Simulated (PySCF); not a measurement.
**Rh(SnCl3)(CO)4: computed shieldings and shifts**

Rh(SnCl3)(CO)4, C4Cl3O4RhSn, point group C1.

Cartesian coordinates in Å; atom numbers follow the order of the lines, from 1:
```xyz
13

Rh    0.052    0.000   -0.761
Sn   -0.214   -0.041    1.847
Cl    0.793   -1.899    2.882
Cl    0.796    1.808    2.899
Cl   -2.423   -0.044    2.655
C    -1.364   -0.036   -2.098
O    -2.205   -0.051   -2.862
C     1.975    0.100   -1.198
O     3.084    0.163   -1.428
C    -0.165    1.889   -0.491
O    -0.293    3.011   -0.380
C     0.010   -1.910   -0.557
O    -0.015   -3.042   -0.484
```

GIAO calculations in PySCF on the PBE0-D3(BJ)/def2-SVP structure: isolated species, scalar relativity only through the core potential, equivalent atoms averaged; basis pcSseg-1 (def2-TZVP on Rh, def2-TZVP on Sn).

Q: Give the isotropic shieldings (ppm) with B3LYP, PBE0.

A: 
```
             atoms             environment   B3LYP    PBE0
       Cl3/Cl4/Cl5   chlorine bonded to Sn     683     721
     O7/O9/O11/O13      oxygen bonded to C  -114.6  -112.7
     C6/C8/C10/C12  carbon bonded to O, Rh   -33.4   -28.1
HOMO–LUMO gap (eV)                       –    4.30    4.76
```

Q: And the chemical shifts, against references computed in the same way?

A: 
```tsv
atoms	nucleus, reference	B3LYP	PBE0
Cl3/Cl4/Cl5	³⁵Cl, HCl	248	222
O7/O9/O11/O13	¹⁷O, H2O	448.7	447.3
C6/C8/C10/C12	¹³C, TMS	212.6	212.5
```

Q: Which part of the shielding of Cl3/Cl4/Cl5 depends on the functional?

A: Diamagnetic: B3LYP 1148, PBE0 1147 ppm; paramagnetic: B3LYP -465, PBE0 -427 ppm. The diamagnetic part, set mainly by inner electrons, hardly moves; the paramagnetic part goes with low-lying magnetically allowed excitations and carries the spread.

Rh, Sn is described by an effective core potential, so it has no shielding of its own here; spin–orbit effects on the atoms bonded to it, which can be large, are absent, and the values of these neighbours are rough. The averaged Cl atoms aren't alike in the static structure (σ from 668 to 692 ppm); the average presumes fast exchange among these sites. Unscaled 17O shifts of doubly bonded oxygen tend to come out too high, by tens of ppm or more. Experimental scales use liquid or dissolved standards, which lie at an offset from isolated H2O (liquid H2O: subtract about 36 ppm).

Time and hardware: of two timed runs behind this (inputs of 13 atoms), the shorter took 1.9 min of wall time and the longer 2.4 min, on one thread of Arm Neoverse V1. The hosts were shared with other jobs, which can slow a run.
